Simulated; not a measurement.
Values are calculated unless marked as measured or tabulated.
Species: Am1.25+. Configuration: [Hg] 5f(up 3.5, down 3.5) 7s(up 0.5, down 0.5) 6p(up 3, down 2.75) (fractional occupations, a model configuration).

Code: a radial shooting solver on a logarithmic mesh with Libxc functionals. Model: scalar-relativistic Kohn-Sham, PBE, spin-polarised, spherical densities, point nucleus.

Energy parts (eV):
| part | energy |
|---|---|
| total | -826951.58 |
| kinetic | 988353.73 |
| electron-nucleus | -2107207.62 |
| Hartree | 305515.01 |
| exchange-correlation | -13612.69 |

Orbitals (lengths in bohr, moments of r in powers of bohr; <r^-3> diverges for s and p1/2):
1s up: occ. 1; eigenvalue (eV) -125670.5
1s down: occ. 1; eigenvalue (eV) -125670.5
2s up: occ. 1; eigenvalue (eV) -23795.07
2s down: occ. 1; eigenvalue (eV) -23795.07
2p up: occ. 3; eigenvalue (eV) -19517.09; <r^-3> 54570
2p down: occ. 3; eigenvalue (eV) -19517.08; <r^-3> 54570
3s up: occ. 1; eigenvalue (eV) -6075.485
3s down: occ. 1; eigenvalue (eV) -6075.479
3p up: occ. 3; eigenvalue (eV) -4898.155; <r^-3> 13410
3p down: occ. 3; eigenvalue (eV) -4898.149; <r^-3> 13410
3d up: occ. 5; eigenvalue (eV) -3932.677; <r^-3> 1444
3d down: occ. 5; eigenvalue (eV) -3932.671; <r^-3> 1444
4s up: occ. 1; eigenvalue (eV) -1582.897
4s down: occ. 1; eigenvalue (eV) -1582.887
4p up: occ. 3; eigenvalue (eV) -1199.172; <r^-3> 3586
4p down: occ. 3; eigenvalue (eV) -1199.161; <r^-3> 3586
4d up: occ. 5; eigenvalue (eV) -832.2217; <r^-3> 354.3
4d down: occ. 5; eigenvalue (eV) -832.2104; <r^-3> 354.3
4f up: occ. 7; eigenvalue (eV) -449.6142; <r^-3> 80.30
4f down: occ. 7; eigenvalue (eV) -449.6030; <r^-3> 80.30
5s up: occ. 1; eigenvalue (eV) -362.1186
5s down: occ. 1; eigenvalue (eV) -362.0957
5p up: occ. 3; eigenvalue (eV) -241.7234; <r^-3> 879.3
5p down: occ. 3; eigenvalue (eV) -241.7034; <r^-3> 879.3
5d up: occ. 5; eigenvalue (eV) -120.1541; <r^-3> 71.60
5d down: occ. 5; eigenvalue (eV) -120.1241; <r^-3> 71.62
6s up: occ. 1; eigenvalue (eV) -59.9411
6s down: occ. 1; eigenvalue (eV) -59.7882
6p up: occ. 3; eigenvalue (eV) -31.8601; <r^-3> 134.3
6p down: occ. 2.75; eigenvalue (eV) -31.6885; <r^-3> 134.3
5f up: occ. 3.5; eigenvalue (eV) -11.5134; <r^-3> 7.285
5f down: occ. 3.5; eigenvalue (eV) -11.4124; <r^-3> 7.305
7s up: occ. 0.5; eigenvalue (eV) -10.8030
7s down: occ. 0.5; eigenvalue (eV) -10.7624

The highest occupied level is 7s down at -10.762 eV. Spin moment in Bohr magnetons: 0.25. The density falls to 0.001 e/bohr^3 at r = 4.47 bohr.

Run on one thread of a shared host, so times are rough (Arm Neoverse N1): 0.52 s of CPU time, 0.52 s wall, 15 iterations on 2668 mesh points.
